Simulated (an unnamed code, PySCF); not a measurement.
Breaking a bond: SMILES N[SiH3] (H5NSi). The Si1–N5 bond (Si1 also carries H, H, H; N5 carries H, H) is pulled apart rigidly from the PBE0/def2-TZVP optimised geometry.

Levels: UHF/cc-pVDZ (PySCF); RHF/cc-pVDZ (PySCF); UKS-B3LYP = PySCF with unrestricted B3LYP/cc-pVDZ; RKS-B3LYP = restricted B3LYP/cc-pVDZ (PySCF); UKS-CAM-B3LYP = unrestricted CAM-B3LYP/cc-pVDZ (PySCF 2.14.0); RKS-CAM-B3LYP = restricted CAM-B3LYP/cc-pVDZ (PySCF 2.14.0); UKS-TPSSh = unrestricted TPSSh/cc-pVDZ (PySCF); RKS-TPSSh = restricted TPSSh/cc-pVDZ in PySCF; UKS-PBE = unrestricted PBE/cc-pVDZ in the unnamed code; RKS-PBE = unnamed code with restricted PBE/cc-pVDZ; UKS-B3LYP/6-31G* = unrestricted B3LYP/6-31G*, spherical d run with PySCF; RKS-B3LYP/6-31G* = restricted B3LYP/6-31G*, spherical d (PySCF); UKS-B3LYP/3-21G = unrestricted B3LYP/3-21G run with PySCF; RKS-B3LYP/3-21G = restricted B3LYP/3-21G (PySCF 2.14.0).

Scanned distances (Å): 1.37, 1.47, 1.55, 1.63, 1.69, 1.72, 1.76, 1.83, 1.89, 1.98, 2.14, 2.32, 2.61, 2.86, 3.08, 3.43, 3.83, 4.26, 4.61, 5.21, 6.05.

### Question
Where does the unrestricted solution first break spin symmetry (<S²> of 0.01 or more)?

### Answer
UHF: between 2.32 and 2.61 Å; UKS-B3LYP: between 2.61 and 2.86 Å; UKS-CAM-B3LYP: between 2.61 and 2.86 Å; UKS-TPSSh: between 2.61 and 2.86 Å; UKS-PBE: between 2.61 and 2.86 Å; UKS-B3LYP/6-31G*: between 2.61 and 2.86 Å; UKS-B3LYP/3-21G: between 2.32 and 2.61 Å.

```tsv
R / Å	<S²> UHF	E(RHF) − E(UHF) / eV	<S²> UKS-B3LYP	E(RKS-B3LYP) − E(UKS-B3LYP) / eV	<S²> UKS-CAM-B3LYP	E(RKS-CAM-B3LYP) − E(UKS-CAM-B3LYP) / eV	<S²> UKS-TPSSh	E(RKS-TPSSh) − E(UKS-TPSSh) / eV	<S²> UKS-PBE	E(RKS-PBE) − E(UKS-PBE) / eV	<S²> UKS-B3LYP/6-31G*	E(RKS-B3LYP/6-31G*) − E(UKS-B3LYP/6-31G*) / eV	<S²> UKS-B3LYP/3-21G	E(RKS-B3LYP/3-21G) − E(UKS-B3LYP/3-21G) / eV
1.37	0.00	0.000	0.00	0.000	0.00	0.000	0.00	0.000	0.00	0.000	0.00	0.000	0.00	0.000
1.47	0.00	0.000	0.00	0.000	0.00	0.000	0.00	0.000	0.00	0.000	0.00	0.000	0.00	0.000
1.55	0.00	0.000	0.00	0.000	0.00	0.000	0.00	0.000	0.00	0.000	0.00	0.000	0.00	0.000
1.63	0.00	0.000	0.00	0.000	0.00	0.000	0.00	0.000	0.00	0.000	0.00	0.000	0.00	0.000
1.69	0.00	0.000	0.00	0.000	0.00	0.000	0.00	0.000	0.00	0.000	0.00	0.000	0.00	0.000
1.72	0.00	0.000	0.00	0.000	0.00	0.000	0.00	0.000	0.00	0.000	0.00	0.000	0.00	0.000
1.76	0.00	0.000	0.00	0.000	0.00	0.000	0.00	0.000	0.00	0.000	0.00	0.000	0.00	0.000
1.83	0.00	0.000	0.00	0.000	0.00	0.000	0.00	0.000	0.00	0.000	0.00	0.000	0.00	0.000
1.89	0.00	0.000	0.00	0.000	0.00	0.000	0.00	0.000	0.00	0.000	0.00	0.000	0.00	0.000
1.98	0.00	0.000	0.00	0.000	0.00	0.000	0.00	0.000	0.00	0.000	0.00	0.000	0.00	0.000
2.14	0.00	0.000	0.00	0.000	0.00	0.000	0.00	0.000	0.00	0.000	0.00	0.000	0.00	0.000
2.32	0.00	0.000	0.00	0.000	0.00	0.000	0.00	0.000	0.00	0.000	0.00	0.000	0.00	0.000
2.61	0.70	0.445	0.00	0.000	0.00	0.000	0.00	0.000	0.00	0.000	0.00	0.000	0.01	0.000
2.86	0.92	1.407	0.52	0.152	0.62	0.252	0.56	0.184	0.36	0.060	0.51	0.147	0.55	0.180
3.08	0.98	2.230	0.77	0.449	0.85	0.689	0.80	0.495	0.64	0.224	0.76	0.439	0.79	0.495
3.43	1.00	3.282	0.93	0.915	0.96	1.350	0.94	0.957	0.86	0.514	0.93	0.900	0.94	0.975
3.83	1.01	4.124	0.98	1.295	0.99	1.897	0.99	1.315	0.96	0.767	0.98	1.279	0.99	1.351
4.26	1.01	4.731	1.00	1.553	1.00	2.290	1.00	1.545	0.99	0.941	1.00	1.538	1.00	1.604
4.61	1.01	5.075	1.00	1.690	1.00	2.515	1.00	1.659	1.00	1.029	1.00	1.676	1.00	1.740
5.21	1.01	5.472	1.00	1.836	1.00	2.776	1.00	1.776	1.00	1.118	1.00	1.822	1.00	1.884
6.05	1.01	5.797	1.00	1.939	1.00	2.991	1.01	1.853	1.00	1.170	1.00	1.929	1.00	1.980
```
